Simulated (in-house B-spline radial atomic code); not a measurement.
# Ionising Th5+ with different functionals

Computed with a B-spline radial code for spherical atoms: four-component Dirac-Coulomb Hamiltonian, Fermi nucleus of rms radius 5.7848 fm, spin-restricted, spherical fractional occupations for the functionals, and exact exchange of hybrids averaged over the configuration. The ionisation energy is the difference of two self-consistent energies, [Xe] 4f14 5d10 6s2 6p5 → [Xe] 4f14 5d10 6s2 6p4, without Breit or QED terms; ε is the level of the shell that loses the electron (mean over j). The electron is taken from both j subshells in proportion to 2j + 1, so the result is a j average, not the step between ground levels.

```json
{"method": "PBE0", "rung": "global hybrid", "ΔSCF (eV)": "73.96", "-ε(6p) (eV)": "69.41"}
{"method": "HSE06", "rung": "range-separated hybrid", "ΔSCF (eV)": "73.88", "-ε(6p) (eV)": "68.92"}
{"method": "wB97X", "rung": "range-separated hybrid", "ΔSCF (eV)": "73.66", "-ε(6p) (eV)": "71.74"}
{"method": "LC-wPBE", "rung": "range-separated hybrid", "ΔSCF (eV)": "73.95", "-ε(6p) (eV)": "72.35"}
```

Question: Among the functionals, which spreads more, the ΔSCF values or the orbital energies?

Answer: The orbital energies: ΔSCF values span about 0.30 eV and the orbital energies 3.43 eV; here energy differences depend much less on the functional than eigenvalues do.

Question: How do they compare with the NIST value?

Answer: NIST lists 69 eV ± 2 (tabulated theory, ground level to ground level). Errors run from +4.56 to +4.86 eV. The correlated functionals all miss on the same side by more than they spread, so the cause is common to them (Breit-QED terms, spin polarisation, the choice among j levels, multiplet and fine-structure energies, or a listed next ion that isn't the cheapest removal here) and closeness doesn't rank the functionals.

Cost: 4 timed runs behind this needed 4.1 to 12 s of wall time each, on one thread (processor not recorded).
